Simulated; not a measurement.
Reactions of CH6Cl2Si2 (`[SiH3]C[SiH](Cl)Cl`).

Gas-phase electronic energies from the program, PBE0-D4/def2-TZVP geometries. CBS: MP2 limit from def2 TZ/QZ plus the TZ coupled-cluster correction, frozen cores. This one scheme is used for every species. Functionals use def2-TZVPP. def2 core potentials past Kr. For Mg, Sn outer-core shells are correlated without core-valence functions, which leaves a few kJ/mol of doubt a bond. Each species was taken in one conformer, which may not be the lowest.

| reaction | B2PLYP (kJ/mol) | HF/CBS(def2) (kJ/mol) | PBE0-D4 (kJ/mol) |
| --- | --- | --- | --- |
| `[SiH3]C[SiH](Cl)Cl` + `F[SiH2][SiH3]` → `F[SiH]([SiH3])C[SiH3]` + `Cl[SiH2]Cl` | 5 | 6 | 4 |
| `[SiH3]C[SiH](Cl)Cl` + `C=C` → `C=C[SiH](Cl)Cl` + `C[SiH3]` | 1 | 0 | 5 |
| `[SiH3]C[SiH](Cl)Cl` + `S[SiH2]Cl` → `Cl[SiH2]S[SiH](Cl)Cl` + `C[SiH3]` | -46 | -39 | -51 |
| `[SiH3]C[SiH](Cl)Cl` + `[CH3][Mg][OH]` → `[CH3][Mg][O][SiH3]` + `C[SiH](Cl)Cl` | -128 | -149 | -112 |
| `[SiH3]C[SiH](Cl)Cl` + `C=C[SiH2]S` → `C=C[SiH2]S[SiH](Cl)Cl` + `C[SiH3]` | -51 | -42 | -59 |
| `[SiH3]C[SiH](Cl)Cl` + CH₃OH → `CO[SiH3]` + `C[SiH](Cl)Cl` | -92 | -107 | -76 |
| `[SiH3]C[SiH](Cl)Cl` + `[NH2][SnH3]` → `[SiH3][NH][SnH3]` + `C[SiH](Cl)Cl` | -58 | -72 | -49 |
| `[SiH3]C[SiH](Cl)Cl` + `[SiH3][AlH][SH]` → `[SiH3][AlH][S][SiH3]` + `C[SiH](Cl)Cl` | -58 | -59 | -62 |
| `[SiH3]C[SiH](Cl)Cl` + H–F → `F[SiH3]` + `C[SiH](Cl)Cl` | -136 | -158 | -115 |
| `[SiH3]C[SiH](Cl)Cl` + `OCO` → `OC(O)C[SiH3]` + `Cl[SiH2]Cl` | 44 | 43 | 47 |

Question: Give the CCSD(T)/CBS values in the same order. (Estimate.)

Answer: Computed: 5, 6, -47, -122, -55, -83, -56, -60, -122, 45 kJ/mol.

Largest T1 diagnostic: 0.013, for `[SiH3][AlH][S][SiH3]`.

Wall-clock times of runs on species here (2 to 14 atoms): PBE0-D4/def2-TZVPP single point (24 runs), 0.15 to 8.5 s each on 2 to 4 threads, plus one NVIDIA H100 GPU for 3 of the runs; PBE0-D4/def2-TZVP vibrational analysis (20 runs), 1.2 s to 4 min each on 2 to 4 threads. They ran on various AMD EPYC and Arm Neoverse processors (where recorded). Some hosts and some GPUs were shared, so the times are rough. The program was a development build.
